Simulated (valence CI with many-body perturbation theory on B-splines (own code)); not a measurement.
# Cm64+: electric-dipole lines

Computed by configuration interaction combined with many-body perturbation theory (CI+MBPT): four valence electrons over a frozen Dirac-Fock core [Ar] 3d10, radial functions for each j: 11 s, 11 p, 10 d, 8 f, 5 g, 2 h, with the one-electron correlation potential Σ1 (screened to all orders), the two-electron term Σ2, the three-electron term Σ3, Breit, model QED; selected single and double excitations, second order for the rest, scaled by the run's own slope (own B-spline code, finite nucleus).

No measured spectrum was set against this ion. As an estimate, large intervals hold to a few tenths of a per cent, small ones and those within an open d or f shell to about a per cent. Among the levels kept, up to 560 cm⁻¹ of a level comes from second order outside the variational space, and about a tenth of that is noise between levels of different J, which matters for small intervals.

Lines 101 to 150 of 578 in falling wavelength, among levels below 1622.7 eV, chosen from the strongest by gf and those to the six lowest levels. Wavelengths and rates use the calculated energies. Electric multipoles are in the length gauge, E1 and E2 with the static RPA response of the core. Weak lines are less certain than strong ones. Lines between different terms over intervals too small for the method are left out, as are lines whose strength nearly cancels. Where a level lies close to another of its J and parity, the split of strength between their lines is uncertain. The highest levels of a list are the least certain.

Levels are named by their leading jj configuration (3d3/2^4 stands for four electrons in 3d with j = 3/2), which in mixed levels can hold well under half, so a name can repeat and another be missing. Letters in brackets count levels of one name in rising energy.

| λ vac (nm) | Upper | Lower | A (s⁻¹) | S (a.u.) |
| --- | --- | --- | --- | --- |
| 4.506 | (4s 4p1/2 4p3/2 4f5/2) J=4 [c] | (4s 4p1/2 4p3/2 4d5/2) J=3 [a] | 6.05e+10 | 2.46e-02 |
| 4.502 | (4s 4p1/2 4p3/2 4f7/2) J=4 [b] | (4s 4p1/2 4p3/2 4d5/2) J=4 [b] | 6.75e+10 | 2.74e-02 |
| 4.483 | (4s 4p1/2 4p3/2 4f7/2) J=3 [d] | (4s 4p1/2 4p3/2 4d5/2) J=2 [c] | 1.60e+11 | 4.97e-02 |
| 4.477 | (4s 4p1/2 4p3/2 4f7/2) J=2 [a] | (4s 4p1/2 4p3/2 4d5/2) J=1 [a] | 2.07e+11 | 4.59e-02 |
| 4.476 | (4s 4p1/2 4p3/2 4f5/2) J=3 [c] | (4s 4p1/2 4p3/2 4d5/2) J=2 [a] | 1.24e+11 | 3.85e-02 |
| 4.473 | (4s 4p1/2 4p3/2 4f7/2) J=3 [b] | (4s 4p1/2 4p3/2 4d5/2) J=2 [b] | 2.20e+11 | 6.81e-02 |
| 4.453 | (4s^2 4p1/2 4f7/2) J=4 | (4s^2 4p1/2 4d5/2) J=3 | 3.99e+11 | 1.56e-01 |
| 4.443 | (4s 4p1/2 4p3/2 4f7/2) J=4 [b] | (4s 4p1/2 4p3/2 4d5/2) J=3 [b] | 1.20e+11 | 4.66e-02 |
| 4.434 | (4s^2 4p1/2 4f7/2) J=3 | (4s^2 4p1/2 4d5/2) J=2 | 4.79e+11 | 1.44e-01 |
| 4.410 | (4s 4p1/2 4p3/2 4f7/2) J=4 [c] | (4s 4p1/2 4p3/2 4d5/2) J=4 [c] | 6.85e+10 | 2.61e-02 |
| 4.409 | (4s 4p1/2 4p3/2 4f7/2) J=3 [a] | (4s 4p1/2 4p3/2 4d5/2) J=2 [a] | 2.12e+11 | 6.27e-02 |
| 4.405 | (4s 4p1/2^2 4f7/2) J=4 | (4s 4p1/2^2 4d5/2) J=3 | 3.70e+11 | 1.40e-01 |
| 4.402 | (4s 4p1/2 4p3/2 4f7/2) J=3 [b] | (4s 4p1/2 4p3/2 4d5/2) J=3 [b] | 1.26e+11 | 3.71e-02 |
| 4.402 | (4s 4p1/2 4p3/2 4f7/2) J=5 [c] | (4s 4p1/2 4p3/2 4d5/2) J=4 [c] | 2.12e+11 | 9.83e-02 |
| 4.385 | (4s^2 4p3/2 4f7/2) J=3 | (4s^2 4p3/2 4d5/2) J=2 | 4.27e+11 | 1.24e-01 |
| 4.370 | (4s 4p1/2 4p3/2 4f7/2) J=2 [b] | (4s 4p1/2 4p3/2 4d5/2) J=2 [b] | 2.70e+11 | 5.56e-02 |
| 4.353 | (4s 4p1/2 4p3/2 4f7/2) J=3 [c] | (4s 4p1/2 4p3/2 4d5/2) J=3 [c] | 1.07e+11 | 3.05e-02 |
| 4.346 | (4s 4p1/2 4p3/2 4f7/2) J=4 [b] | (4s 4p1/2 4p3/2 4d5/2) J=3 [a] | 5.68e+10 | 2.07e-02 |
| 4.340 | (4s 4p1/2 4p3/2 4f7/2) J=4 [d] | (4s 4p1/2 4p3/2 4d5/2) J=3 [c] | 3.91e+11 | 1.42e-01 |
| 4.308 | (4s 4p1/2 4p3/2 4f5/2) J=5 | (4s 4p1/2 4p3/2 4d5/2) J=4 [a] | 7.97e+10 | 3.46e-02 |
| 4.285 | (4s 4p1/2 4p3/2 4f7/2) J=6 | (4s 4p1/2 4p3/2 4d5/2) J=5 | 4.38e+11 | 2.21e-01 |
| 4.272 | (4s 4p1/2 4p3/2 4f7/2) J=4 [c] | (4s 4p1/2 4p3/2 4d5/2) J=4 [b] | 6.54e+10 | 2.27e-02 |
| 4.265 | (4s^2 4p3/2 4f7/2) J=5 | (4s^2 4p3/2 4d5/2) J=4 | 5.97e+11 | 2.52e-01 |
| 4.264 | (4s 4p1/2 4p3/2 4f7/2) J=5 [c] | (4s 4p1/2 4p3/2 4d5/2) J=4 [b] | 2.46e+11 | 1.03e-01 |
| 4.244 | (4s 4p1/2 4p3/2 4f7/2) J=5 [a] | (4s 4p1/2 4p3/2 4d5/2) J=4 [a] | 4.73e+11 | 1.96e-01 |
| 4.242 | (4s 4p1/2 4p3/2 4f7/2) J=2 [a] | (4s 4p1/2 4p3/2 4d5/2) J=2 [a] | 1.36e+11 | 2.56e-02 |
| 4.234 | (4s^2 4p3/2 4f7/2) J=4 | (4s^2 4p3/2 4d5/2) J=4 | 1.63e+11 | 5.49e-02 |
| 4.225 | (4s 4p1/2 4p3/2 4f7/2) J=5 [b] | (4s 4p1/2 4p3/2 4d5/2) J=5 | 1.85e+11 | 7.59e-02 |
| 4.220 | (4s^2 4p3/2 4f7/2) J=2 | (4s^2 4p3/2 4d5/2) J=2 | 2.84e+11 | 5.27e-02 |
| 4.190 | (4s 4p1/2 4p3/2 4f7/2) J=4 [d] | (4s 4p1/2 4p3/2 4d5/2) J=3 [b] | 1.24e+11 | 4.07e-02 |
| 4.172 | (4s 4p1/2 4d5/2^2) J=2 [a] | (4s 4p1/2 4p3/2 4d5/2) J=1 [c] | 1.54e+11 | 2.76e-02 |
| 4.146 | (4s 4p1/2 4p3/2 4f5/2) J=4 [c] | (4s 4p1/2 4p3/2 4d5/2) J=4 [a] | 1.26e+11 | 4.00e-02 |
| 4.113 | (4s 4p1/2 4d3/2 4d5/2) J=4 [b] | (4s 4p1/2 4p3/2 4d3/2) J=3 [c] | 9.20e+10 | 2.84e-02 |
| 4.113 | (4s 4p1/2 4p3/2 4f7/2) J=3 [d] | (4s 4p1/2 4p3/2 4d5/2) J=3 [b] | 9.04e+10 | 2.17e-02 |
| 4.094 | (4s 4p1/2 4d3/2 4d5/2) J=3 [d] | (4s 4p1/2 4p3/2 4d3/2) J=2 [d] | 1.13e+11 | 2.68e-02 |
| 4.068 | (4s 4p1/2 4d3/2 4d5/2) J=3 [b] | (4s 4p1/2 4p3/2 4d3/2) J=3 [c] | 1.38e+11 | 3.20e-02 |
| 4.067 | (4s 4p1/2 4d5/2^2) J=3 [a] | (4s 4p1/2 4p3/2 4d5/2) J=2 [c] | 4.34e+11 | 1.01e-01 |
| 4.067 | (4s 4p1/2 4p3/2 4d5/2) J=2 [b] | (4s 4p1/2 4p3/2^2) J=2 [b] | 2.88e+11 | 4.79e-02 |
| 4.062 | (4s 4p1/2 4d5/2^2) J=4 [a] | (4s 4p1/2 4p3/2 4d5/2) J=3 [c] | 3.92e+11 | 1.17e-01 |
| 4.054 | (4s 4p1/2 4d5/2^2) J=2 [a] | (4s 4p1/2 4p3/2 4d5/2) J=1 [b] | 2.46e+11 | 4.04e-02 |
| 4.050 | (4s 4p1/2 4d3/2 4d5/2) J=4 [b] | (4s 4p1/2 4p3/2 4d3/2) J=3 [b] | 1.06e+11 | 3.12e-02 |
| 4.040 | (4s 4p1/2 4d3/2 4d5/2) J=4 [a] | (4s 4p1/2 4p3/2 4d3/2) J=4 | 7.62e+10 | 2.23e-02 |
| 4.011 | (4s 4p1/2 4d5/2^2) J=1 [a] | (4s 4p1/2 4p3/2 4d5/2) J=2 [d] | 2.57e+11 | 2.45e-02 |
| 4.007 | (4s^2 4d3/2 4f5/2) J=4 | (4s 4p1/2 4p3/2 4d5/2) J=3 [d] | 6.84e+11 | 1.96e-01 |
| 4.000 | (4s 4p1/2 4d5/2^2) J=2 [b] | (4s 4p1/2 4p3/2 4d5/2) J=3 [d] | 2.35e+11 | 3.72e-02 |
| 3.994 | (4s 4p1/2 4d5/2^2) J=3 [b] | (4s 4p1/2 4p3/2 4d5/2) J=2 [d] | 1.72e+12 | 3.78e-01 |
| 3.993 | (4s 4p1/2 4d3/2 4d5/2) J=2 [e] | (4s 4p1/2 4p3/2 4d3/2) J=2 [d] | 1.65e+11 | 2.59e-02 |
| 3.989 | (4s 4p1/2 4d5/2^2) J=4 [b] | (4s 4p1/2 4p3/2 4d5/2) J=3 [d] | 8.14e+11 | 2.29e-01 |
| 3.986 | (4s 4p1/2 4d5/2^2) J=5 | (4s 4p1/2 4p3/2 4d5/2) J=4 [c] | 8.37e+11 | 2.88e-01 |
| 3.979 | (4s 4p1/2 4d5/2^2) J=2 [b] | (4s 4p1/2 4p3/2 4d5/2) J=2 [c] | 4.41e+11 | 6.86e-02 |

Timing: the run behind this needed 86 s of wall time on one thread of AMD EPYC 9R45 (Zen 5). The host was shared, so the time is rough.
